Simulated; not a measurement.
Nudged elastic band run: C3H10ClGa

Input:

```yaml
crystal:
  periodic: [false, false, false]
  atoms:
    - { symbol: Ga, position_ang: [0.071467, -0.273796, -0.033121] }
    - { symbol: H, position_ang: [0.014963, -0.582203, 1.526906] }
    - { symbol: C, position_ang: [1.85343, -0.171505, -0.921213] }
    - { symbol: H, position_ang: [2.249383, -1.181458, -1.072139] }
    - { symbol: H, position_ang: [1.80692, 0.312724, -1.898992] }
    - { symbol: H, position_ang: [2.575718, 0.36736, -0.303649] }
    - { symbol: C, position_ang: [-1.660764, -0.209324, -1.032644] }
    - { symbol: H, position_ang: [-2.132931, -1.192791, -0.913409] }
    - { symbol: H, position_ang: [-2.324172, 0.484519, -0.503974] }
    - { symbol: C, position_ang: [-1.590865, 0.157892, -2.518567] }
    - { symbol: H, position_ang: [-2.579293, 0.157354, -2.986669] }
    - { symbol: H, position_ang: [-1.164202, 1.153384, -2.669232] }
    - { symbol: H, position_ang: [-0.967586, -0.543549, -3.07984] }
    - { symbol: Cl, position_ang: [0.027818, 2.815303, 0.95823] }
    - { symbol: H, position_ang: [-0.058385, 2.377091, 2.15181] }
basis:
  gaussian: { orbitals: def2-SVP }
hamiltonian:
  xc: hf
neb:
  order_check: false
  images: 5
  f_tol: 0.05
  max_iterations: 60
  final_atoms:
    - { symbol: Ga, position_ang: [0.15782631, 1.05992807, -0.65265524] }
    - { symbol: H, position_ang: [-0.0949556, -0.78247715, 2.63389528] }
    - { symbol: C, position_ang: [1.93495253, 0.30366518, -1.06996983] }
    - { symbol: H, position_ang: [1.86653836, -0.65508799, -1.58797596] }
    - { symbol: H, position_ang: [2.48801114, 0.99689678, -1.71062947] }
    - { symbol: H, position_ang: [2.5170115, 0.17009618, -0.15555643] }
    - { symbol: C, position_ang: [-1.64886227, 0.58906032, -1.32204652] }
    - { symbol: H, position_ang: [-2.20828272, 0.20124284, -0.46321392] }
    - { symbol: H, position_ang: [-2.15133107, 1.52424208, -1.58842164] }
    - { symbol: C, position_ang: [-1.70544191, -0.40501206, -2.48689658] }
    - { symbol: H, position_ang: [-2.73580155, -0.6212468, -2.77938046] }
    - { symbol: H, position_ang: [-1.19403433, -0.02119657, -3.37333751] }
    - { symbol: H, position_ang: [-1.23609755, -1.3587021, -2.23265523] }
    - { symbol: Cl, position_ang: [0.18970847, 2.70834952, 0.79730144] }
    - { symbol: H, position_ang: [-0.05774031, -0.0387573, 2.69503907] }
  initial_path:
    images:
      - { positions_ang: [[0.071467, -0.273796, -0.033121], [0.014963, -0.582203, 1.526906], [1.85343, -0.171505, -0.921213], [2.249383, -1.181458, -1.072139], [1.80692, 0.312724, -1.898992], [2.575718, 0.36736, -0.303649], [-1.660764, -0.209324, -1.032644], [-2.132931, -1.192791, -0.913409], [-2.324172, 0.484519, -0.503974], [-1.590865, 0.157892, -2.518567], [-2.579293, 0.157354, -2.986669], [-1.164202, 1.153384, -2.669232], [-0.967586, -0.543549, -3.07984], [0.027818, 2.815303, 0.95823], [-0.058385, 2.377091, 2.15181]] }
      - { positions_ang: [[0.0475412, -0.17955018, -0.02124391], [0.01054455, -0.37776617, 1.65873108], [1.80672872, -0.11806565, -0.94385037], [2.17873786, -1.14128561, -1.09727841], [1.73073729, 0.37054308, -1.92339179], [2.54586581, 0.42150621, -0.3372139], [-1.67918534, -0.13747894, -1.0170031], [-2.18215044, -1.10143642, -0.8573505], [-2.32123014, 0.62048991, -0.56595025], [-1.54092626, 0.12431695, -2.50564433], [-2.5061422, 0.03012848, -3.00291963], [-1.15507166, 1.13079149, -2.7013917], [-0.85352, -0.57990532, -2.96351961], [0.06071743, 2.68524164, 0.8972982], [-0.02114581, 1.92347154, 2.08422523]] }
      - { positions_ang: [[0.0236154, -0.08530436, -0.00936682], [0.00612609, -0.17332933, 1.79055617], [1.76002743, -0.06462631, -0.96648775], [2.10809272, -1.10111323, -1.12241782], [1.65455458, 0.42836216, -1.94779157], [2.51601362, 0.47565241, -0.3707788], [-1.69760669, -0.06563389, -1.0013622], [-2.23136987, -1.01008184, -0.80129201], [-2.31828829, 0.75646083, -0.6279265], [-1.49098752, 0.0907419, -2.49272166], [-2.4329914, -0.09709704, -3.01917025], [-1.14594133, 1.10819898, -2.73355141], [-0.73945399, -0.61626165, -2.84719922], [0.09361685, 2.55518028, 0.83636639], [0.01609338, 1.46985208, 2.01664046]] }
      - { positions_ang: [[-0.0003104, 0.00894146, 0.00251026], [0.00170764, 0.0311075, 1.92238125], [1.71332615, -0.01118696, -0.98912512], [2.03744759, -1.06094084, -1.14755723], [1.57837187, 0.48618124, -1.97219136], [2.48616144, 0.52979862, -0.4043437], [-1.71602803, 0.00621117, -0.9857213], [-2.28058931, -0.91872726, -0.74523351], [-2.31534643, 0.89243174, -0.68990275], [-1.44104878, 0.05716685, -2.47979899], [-2.3598406, -0.22432256, -3.03542088], [-1.13681099, 1.08560646, -2.76571111], [-0.62538799, -0.65261797, -2.73087884], [0.12651628, 2.42511893, 0.77543459], [0.05333257, 1.01623263, 1.9490557]] }
      - { positions_ang: [[0.05240184, 0.35927033, -0.21587824], [-0.03051344, -0.24008738, 2.15955259], [1.78720161, 0.09376375, -1.01607336], [1.98047784, -0.92565656, -1.29436347], [1.88158496, 0.65641975, -1.88500406], [2.49644479, 0.40989781, -0.32141461], [-1.69363945, 0.20049422, -1.09782971], [-2.25648711, -0.54540389, -0.65122698], [-2.26067464, 1.10303519, -0.98940905], [-1.52917983, -0.09689279, -2.48216485], [-2.48516092, -0.35663064, -2.95007407], [-1.15588543, 0.71667212, -2.96825325], [-0.82895784, -0.88797934, -2.5648043], [0.14758034, 2.51952912, 0.78272354], [0.01630827, 0.66456932, 2.19771682]] }
      - { positions_ang: [[0.10511407, 0.7095992, -0.43426674], [-0.06273452, -0.51128227, 2.39672394], [1.86107707, 0.19871446, -1.04302159], [1.9235081, -0.79037227, -1.44116972], [2.18479805, 0.82665827, -1.79781676], [2.50672815, 0.28999699, -0.23848552], [-1.67125086, 0.39477727, -1.20993812], [-2.23238492, -0.17208053, -0.55722045], [-2.20600286, 1.31363863, -1.28891534], [-1.61731087, -0.25095243, -2.48453072], [-2.61048123, -0.48893872, -2.86472726], [-1.17495988, 0.34773778, -3.17079538], [-1.0325277, -1.12334072, -2.39872977], [0.16864441, 2.61393932, 0.79001249], [-0.02071602, 0.31290601, 2.44637794]] }
      - { positions_ang: [[0.15782631, 1.05992807, -0.65265524], [-0.0949556, -0.78247715, 2.63389528], [1.93495253, 0.30366518, -1.06996983], [1.86653836, -0.65508799, -1.58797596], [2.48801114, 0.99689678, -1.71062947], [2.5170115, 0.17009618, -0.15555643], [-1.64886227, 0.58906032, -1.32204652], [-2.20828272, 0.20124284, -0.46321392], [-2.15133107, 1.52424208, -1.58842164], [-1.70544191, -0.40501206, -2.48689658], [-2.73580155, -0.6212468, -2.77938046], [-1.19403433, -0.02119657, -3.37333751], [-1.23609755, -1.3587021, -2.23265523], [0.18970847, 2.70834952, 0.79730144], [-0.05774031, -0.0387573, 2.69503907]] }
```

Launched with:

```bash
$ dft run input.yaml --threads 4 --pin off --max-ram 5120MiB --backend cpu --events-out ev --progress --plain --runs-dir out
```

Output, in part (warnings, iteration lines, the closing report on the highest movable image, with atoms numbered from 0):

```
NEB end point (image 0): max|allowed force component| = 2.086e-2 eV/Å (the criterion of neb.relax_end_points is 1.000e-2)
NEB end point (image 6): max|allowed force component| = 1.762e-2 eV/Å (the criterion of neb.relax_end_points is 1.000e-2)
NEB iter   1: max|band force component| = 3.719e0 eV/Å  barrier→ = 1.4519 eV  barrier← = 2.5777 eV  Δτ_max = 0.2000 Å  (237 SCF iters)
NEB iter   2: max|band force component| = 2.811e0 eV/Å  barrier→ = 0.5017 eV  barrier← = 1.6276 eV  Δτ_max = 0.1986 Å  (160 SCF iters)
NEB iter   3: max|band force component| = 3.435e0 eV/Å  barrier→ = 0.5367 eV  barrier← = 1.6626 eV  Δτ_max = 0.1007 Å  (159 SCF iters)
NEB iter   4: max|band force component| = 6.844e-1 eV/Å  barrier→ = 0.3708 eV  barrier← = 1.4967 eV  Δτ_max = 0.2000 Å  (163 SCF iters)
NEB iter   5: max|band force component| = 1.040e0 eV/Å  barrier→ = 0.2248 eV  barrier← = 1.3507 eV  Δτ_max = 0.1000 Å  (161 SCF iters)
NEB iter   6: max|band force component| = 3.363e-1 eV/Å  barrier→ = 0.1633 eV  barrier← = 1.2891 eV  CI = image 2  Δτ_max = 0.2000 Å  (165 SCF iters)
NEB iter   7: max|band force component| = 4.775e-1 eV/Å  barrier→ = 0.2205 eV  barrier← = 1.3464 eV  CI = image 2  Δτ_max = 0.1969 Å  (161 SCF iters)
NEB iter   8: max|band force component| = 5.269e-1 eV/Å  barrier→ = 0.3225 eV  barrier← = 1.4484 eV  CI = image 2  Δτ_max = 0.1974 Å  (157 SCF iters)
NEB iter   9: max|band force component| = 1.395e0 eV/Å  barrier→ = 0.4293 eV  barrier← = 1.5552 eV  CI = image 2  Δτ_max = 0.1004 Å  (156 SCF iters)
NEB iter  10: max|band force component| = 1.505e0 eV/Å  barrier→ = 0.4552 eV  barrier← = 1.5811 eV  CI = image 2  Δτ_max = 0.2000 Å  (158 SCF iters)
NEB iter  11: max|band force component| = 1.722e0 eV/Å  barrier→ = 0.5015 eV  barrier← = 1.6274 eV  CI = image 2  Δτ_max = 0.2000 Å  (158 SCF iters)
NEB iter  12: max|band force component| = 1.674e0 eV/Å  barrier→ = 0.5683 eV  barrier← = 1.6942 eV  CI = image 2  Δτ_max = 0.2000 Å  (154 SCF iters)
NEB iter  13: max|band force component| = 1.483e0 eV/Å  barrier→ = 0.9391 eV  barrier← = 2.0650 eV  CI = image 2  Δτ_max = 0.2000 Å  (161 SCF iters)
NEB iter  14: max|band force component| = 5.326e-1 eV/Å  barrier→ = 0.7971 eV  barrier← = 1.9230 eV  CI = image 2  Δτ_max = 0.1987 Å  (158 SCF iters)
NEB iter  15: max|band force component| = 5.819e-1 eV/Å  barrier→ = 0.7868 eV  barrier← = 1.9127 eV  CI = image 2  Δτ_max = 0.0748 Å  (157 SCF iters)
NEB iter  16: max|band force component| = 2.585e-1 eV/Å  barrier→ = 0.7608 eV  barrier← = 1.8866 eV  CI = image 2  Δτ_max = 0.0693 Å  (162 SCF iters)
NEB iter  17: max|band force component| = 4.318e-1 eV/Å  barrier→ = 0.7450 eV  barrier← = 1.8708 eV  CI = image 2  Δτ_max = 0.0347 Å  (156 SCF iters)
NEB iter  18: max|band force component| = 6.582e-2 eV/Å  barrier→ = 0.7433 eV  barrier← = 1.8692 eV  CI = image 2  Δτ_max = 0.0572 Å  (148 SCF iters)
NEB iter  19: max|band force component| = 4.389e-2 eV/Å  barrier→ = 0.7395 eV  barrier← = 1.8654 eV  CI = image 2  Δτ_max = 0.0588 Å  (151 SCF iters)
NEB iter  20: max|band force component| = 8.819e-2 eV/Å  barrier→ = 0.7376 eV  barrier← = 1.8635 eV  CI = image 2  Δτ_max = 0.0294 Å  (33 SCF iters)
NEB iter  21: max|band force component| = 1.224e-1 eV/Å  barrier→ = 0.7370 eV  barrier← = 1.8629 eV  CI = image 2  Δτ_max = 0.0588 Å  (163 SCF iters)
NEB iter  22: max|band force component| = 9.480e-2 eV/Å  barrier→ = 0.7360 eV  barrier← = 1.8618 eV  CI = image 2  Δτ_max = 0.1169 Å  (153 SCF iters)
NEB iter  23: max|band force component| = 9.363e-2 eV/Å  barrier→ = 0.7344 eV  barrier← = 1.8603 eV  CI = image 2  Δτ_max = 0.1170 Å  (159 SCF iters)
NEB iter  24: max|band force component| = 8.662e-2 eV/Å  barrier→ = 0.7335 eV  barrier← = 1.8594 eV  CI = image 2  Δτ_max = 0.1173 Å  (162 SCF iters)
NEB iter  25: max|band force component| = 1.515e-1 eV/Å  barrier→ = 0.7338 eV  barrier← = 1.8597 eV  CI = image 2  Δτ_max = 0.0588 Å  (162 SCF iters)
NEB iter  26: max|band force component| = 5.274e-2 eV/Å  barrier→ = 0.7324 eV  barrier← = 1.8583 eV  CI = image 2  Δτ_max = 0.0251 Å  (163 SCF iters)
NEB iter  27: max|band force component| = 2.016e-2 eV/Å  barrier→ = 0.7323 eV  barrier← = 1.8582 eV  CI = image 2  Δτ_max = 0.0000 Å  (307 SCF iters)
Total energy: -68073.74227468 eV, -2501.6638865547 hartree
Atom 0 at     0.097654     0.287601    -0.201861 Å, force     0.007488    -0.003323    -0.008609 eV/Å
Atom 1 at     0.040478    -0.285469     1.430494 Å, force     0.001788     0.001411    -0.000445 eV/Å
Atom 2 at     1.949883     0.274352    -0.887400 Å, force    -0.020156    -0.000306     0.006147 eV/Å
Atom 3 at     2.226842    -0.731069    -1.214819 Å, force     0.004625    -0.001265    -0.000690 eV/Å
Atom 4 at     2.054429     0.945291    -1.742568 Å, force     0.002997    -0.000302    -0.000204 eV/Å
Atom 5 at     2.652862     0.587778    -0.115139 Å, force     0.004773    -0.000156     0.000107 eV/Å
Atom 6 at    -1.687199     0.209051    -1.069520 Å, force     0.000538     0.002863     0.003805 eV/Å
Atom 7 at    -2.330987    -0.433227    -0.462532 Å, force    -0.000464    -0.001908     0.000264 eV/Å
Atom 8 at    -2.120651     1.210875    -1.001164 Å, force     0.001151    -0.002602     0.000921 eV/Å
Atom 9 at    -1.685187    -0.266918    -2.527256 Å, force    -0.000174    -0.000623    -0.005736 eV/Å
Atom 10 at    -2.694279    -0.270527    -2.946255 Å, force    -0.000048     0.000388     0.000929 eV/Å
Atom 11 at    -1.074192     0.376702    -3.164690 Å, force    -0.001134     0.000608     0.001561 eV/Å
Atom 12 at    -1.293657    -1.282620    -2.624936 Å, force     0.000404     0.000619    -0.000059 eV/Å
Atom 13 at    -0.021860     2.278427     1.525187 Å, force     0.000615     0.008888     0.002382 eV/Å
Atom 14 at     0.007366     0.770754     1.705956 Å, force    -0.002403    -0.004291    -0.000374 eV/Å
Dipole moment:    -0.002381    -0.422124    -0.331979 e Å
```

The forces met the threshold. The band force fell under the threshold earlier too, but the program's further tests of the path sent the band on. Neighbouring images differ by up to 1.4 eV, so the band resolves the path poorly. A vibrational analysis at the climbing image gives one clearly imaginary mode, 1403i cm⁻¹, and a faint second one (29i cm⁻¹) that may be numerical noise or a soft torsion: probably a first-order saddle point. The orbitals stay closed-shell, which can raise the energy where a bond breaks towards radicals; this wasn't checked here.

Final band (atoms are numbered from 1 in the order of the input):

```csv
image,path coordinate (Å),energy (eV),Ga1–H2 (Å),Cl14–H15 (Å),Ga1–Cl14 (Å)
0,0.00,0.00,1.59,1.27,3.24
1,1.77,0.02,1.59,1.27,3.26
2,3.55,0.73,1.73,1.52,2.64
3,4.36,-0.69,2.20,2.27,2.27
4,5.18,-1.08,2.80,2.93,2.20
5,6.00,-1.12,3.31,3.37,2.20
6,6.82,-1.13,3.78,3.35,2.20
```

Run time: 3.1 min on 4 threads of Arm Neoverse V2, on a shared host, peak memory 0.43 GiB.
